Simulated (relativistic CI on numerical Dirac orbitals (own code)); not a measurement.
Sensitivity of the levels of Md LXXXII to α and to the nuclear radius

These numbers are calculated, not measured: Dirac-Coulomb-Breit CI, orbitals from a KLI potential per configuration, derivatives by finite differences, unscaled Slater integrals, QED left out (own radial code, finite nucleus).

Configuration list (outside the closed core [Ne]): 3s²3p⁶3d², 3s²3p⁵3d³, 3s²3p⁴3d⁴, 3s3p⁶3d³, 3s3p⁵3d⁴, 3s²3p⁶3d4s, 3s²3p⁶3d4p, 3s²3p⁶4s². Levels of other configurations are missing.

With x = (α/α₀)² − 1 an excitation energy changes as ω = ω₀ + qx; K = 2q/ω₀ is the relative enhancement. Terms are leading LS components, so labels can repeat. The field-shift factor is F = δν/δ⟨r²⟩ for the transition from the lowest level.

Lowest level 3s²3p⁶3d² ³F2.

| Level | ω₀ (cm⁻¹) | q (cm⁻¹) | K | F (GHz/fm²) |
| --- | --- | --- | --- | --- |
| 3s²3p⁶3d² ³P0 | 302482 | 44420 | 0.294 | 8.46 |
| 3s²3p⁶3d² ³F3 | 2550301 | 2.698e+06 | 2.12 | 330 |
| 3s²3p⁶3d² ³P2 | 2675055 | 2.704e+06 | 2.02 | 327 |
| 3s²3p⁶3d² ¹G4 | 2713796 | 2.685e+06 | 1.98 | 333 |
| 3s²3p⁶3d² ³P1 | 2748113 | 2.731e+06 | 1.99 | 329 |
| 3s²3p⁵3d³ ³D°2 | 3424000 | 383000 | 0.224 | 231 |
| 3s²3p⁵3d³ ³P°1 | 3514058 | 412500 | 0.235 | 233 |
| 3s²3p⁵3d³ ³F°3 | 3540187 | 369600 | 0.209 | 236 |
| 3s²3p⁵3d³ ³P°0 | 3540472 | 405900 | 0.229 | 227 |
| 3s²3p⁶3d² ³F4 | 5193478 | 5.396e+06 | 2.08 | 659 |
| 3s²3p⁶3d² ¹D2 | 5306031 | 5.421e+06 | 2.04 | 659 |
| 3s²3p⁶3d² ¹S0 | 5592076 | 5.442e+06 | 1.95 | 672 |
| 3s²3p⁵3d³ ⁵F°3 | 5850856 | 3.06e+06 | 1.05 | 568 |

At this charge energies of transitions that change n are usually good to better than 1 %, and those within a shell (Δn = 0) to a few per cent.
